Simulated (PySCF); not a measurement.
Lowest singlet excitation (eV) of eight compounds of closed-shell metals: TDA-PBE beside TDA-PBE0, computed with PySCF for isolated molecules in the bases named; differences from unrounded values. The eight are the first of their class met in an unordered collection, after screening for sound electronic states; none was chosen by its value. Each molecule has one DFT geometry for both levels.

| molecule | basis | TDA-PBE0 |
|---|---|---|
| CH5ClGaNO, SMILES C[O][Ga]([NH2])[Cl] | def2-SVPD | 5.51 |
| C2H9AlN2, SMILES C[N](C)[AlH][NH2] | def2-SVPD | 5.09 |
| Al(H)(NCO)(OMe) (C₂H₄AlNO₂), SMILES [O](C)[AlH][N]=C=O | def2-SVPD | 6.04 |
| Al(F)(OH)2(OH2) (AlFH4O3), SMILES O.[OH][Al]([OH])[F] (of its parts, which are bonded in the computed structure), neutral, multiplicity 1 | def2-SVPD | 6.93 |
| CH3AlF2S, SMILES [S]([Al]([F])[F])C | def2-SVPD | 5.19 |
| Mg(SeH)(GeH3) (GeH4MgSe), SMILES [Mg]([SeH])[GeH3] | def2-SVPD | 4.33 |
| Ga(Me)3 (C3H9Ga), SMILES [CH3][Ga]([CH3])[CH3] | def2-SVPD | 5.42 |
| ClH3OSiZn, SMILES [O]([SiH3])[Zn][Cl] | def2-SVPD | 5.44 |

### Question
Estimate the TDA-PBE values and say how TDA-PBE differs from TDA-PBE0 over the set. (An estimate is asked for; the answer gives what the named calculation found.)

### Answer

```json
[
 {"molecule": "CH5ClGaNO, SMILES C[O][Ga]([NH2])[Cl]", "TDA-PBE": "4.68", "difference": "-0.83"},
 {"molecule": "C2H9AlN2, SMILES C[N](C)[AlH][NH2]", "TDA-PBE": "4.32", "difference": "-0.76"},
 {"molecule": "Al(H)(NCO)(OMe) (C₂H₄AlNO₂), SMILES [O](C)[AlH][N]=C=O", "TDA-PBE": "5.20", "difference": "-0.84"},
 {"molecule": "Al(F)(OH)2(OH2) (AlFH4O3), SMILES O.[OH][Al]([OH])[F] (of its parts, which are bonded in the computed structure), neutral, multiplicity 1", "TDA-PBE": "5.62", "difference": "-1.31"},
 {"molecule": "CH3AlF2S, SMILES [S]([Al]([F])[F])C", "TDA-PBE": "4.60", "difference": "-0.59"},
 {"molecule": "Mg(SeH)(GeH3) (GeH4MgSe), SMILES [Mg]([SeH])[GeH3]", "TDA-PBE": "3.84", "difference": "-0.49"},
 {"molecule": "Ga(Me)3 (C3H9Ga), SMILES [CH3][Ga]([CH3])[CH3]", "TDA-PBE": "4.98", "difference": "-0.44"},
 {"molecule": "ClH3OSiZn, SMILES [O]([SiH3])[Zn][Cl]", "TDA-PBE": "4.55", "difference": "-0.88"}
]
```
TDA-PBE lies below TDA-PBE0 in 8 and above it in 0 of the eight; the mean signed difference is -0.77 and the largest -1.31 eV.
